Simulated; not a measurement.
Isolated molecules relaxed with PBE0-D4/def2-TZVP; ΔE leaves out vibrations. CCSD(T)/CBS is the MP2 limit (def2-TZVPP, def2-QZVPP) plus CCSD(T) − MP2 in def2-TZVPP, frozen cores. This one scheme is used for every species. Functionals use def2-TZVPP. B3LYP here is the variant with VWN-RPA as its local correlation; programs differ in this. One conformer a species, not always the lowest.

Reaction (ligand exchange at the Al–N bond): `[NH2][Al]([SH])[SH]` + CH₃OH → `C[O][Al]([SH])[SH]` + NH₃

| level | ΔE (kJ/mol) |
| --- | --- |
| r2SCAN-D4 | -46.6 |
| PBE0-D4 | -43.2 |
| B3LYP | -45.9 |
| SCS-MP2/def2-QZVPP | -46.4 |

Task: What does CCSD(T)/CBS give? (Estimate.)

Result: the program gave: -45.0 kJ/mol. The listed levels differ from it by -1.6, 1.8, -0.9, -1.4 kJ/mol.

Largest T1 diagnostic among the species: 0.012.

CCSD(T)/CBS has its own doubt, a few kJ/mol and more with outer-core shells, so smaller differences from it don't rank the levels.

Wall-clock times of runs on species here: PBE0-D4/def2-TZVP vibrational analysis (3 runs), 7.5 s to 2.8 min each. They ran on 2 threads of AMD EPYC 7R13 (where recorded). Some shared hosts; development build.
